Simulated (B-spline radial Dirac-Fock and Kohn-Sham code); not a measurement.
Compton profile of Sg³⁶⁺

System: the Sg³⁶⁺ ion in the configuration [Xe] 4f14 5d2 (predicted ground configuration).

Method: the impulse approximation on configuration-average Dirac-Fock orbitals. Computed with an atomic code on a B-spline grid. pz is in atomic units of momentum; subshell profiles are per electron, for a selection of subshells; open shells are spread over both j values by their weights.

| pz | J total | J 1s1/2 | J 3s1/2 | J 5s1/2 | J 5d5/2 |
| --- | --- | --- | --- | --- | --- |
| 0 | 3.269 | 0.00581 | 0.0468 | 0.156 | 0.0895 |
| 0.39 | 3.261 | 0.00581 | 0.0467 | 0.153 | 0.0895 |
| 0.56 | 3.252 | 0.00581 | 0.0467 | 0.149 | 0.0895 |
| 0.78 | 3.235 | 0.00581 | 0.0465 | 0.143 | 0.0895 |
| 1.1 | 3.200 | 0.00581 | 0.0462 | 0.131 | 0.0894 |
| 1.6 | 3.119 | 0.00581 | 0.0455 | 0.107 | 0.0891 |
| 2.2 | 2.980 | 0.00581 | 0.0444 | 0.0778 | 0.0875 |
| 3.1 | 2.708 | 0.00580 | 0.0422 | 0.0429 | 0.0795 |
| 4.4 | 2.294 | 0.00579 | 0.0380 | 0.0233 | 0.0540 |
| 6.1 | 1.895 | 0.00577 | 0.0315 | 0.0215 | 0.0201 |
| 8.6 | 1.460 | 0.00573 | 0.0216 | 0.0108 | 0.00749 |
| 12 | 0.9428 | 0.00566 | 0.0111 | 0.00332 | 0.00566 |
| 17 | 0.5230 | 0.00552 | 0.00446 | 0.00239 | 0.00115 |
| 24 | 0.2649 | 0.00525 | 0.00353 | 0.000438 | 0.000627 |
| 34 | 0.1198 | 0.00477 | 0.00245 | 0.000295 | 0.000348 |
| 48 | 0.05010 | 0.00400 | 0.000615 | 9.10e-05 | 7.46e-05 |
| 68 | 0.01958 | 0.00293 | 0.000116 | 1.17e-05 | 8.28e-06 |

J(0) = 3.269. The 5p3/2 subshell gives the largest part, 14 %.

Mean momentum ⟨p⟩ by subshell (a.u.): 1s1/2 152, 2s1/2 53.6, 2p1/2 68.5, 2p3/2 49.0, 3s1/2 25.6, 3p1/2 30.4, 3p3/2 24.6, 3d3/2 29.5, 3d5/2 28.0, 4s1/2 13.9, 4p1/2 15.7, 4p3/2 13.4, 4d3/2 15.2, 4d5/2 14.6, 4f5/2 16.3, 4f7/2 16.0, 5s1/2 8.08, 5p1/2 8.80, 5p3/2 7.88, 5d3/2 8.56, 5d5/2 8.33.
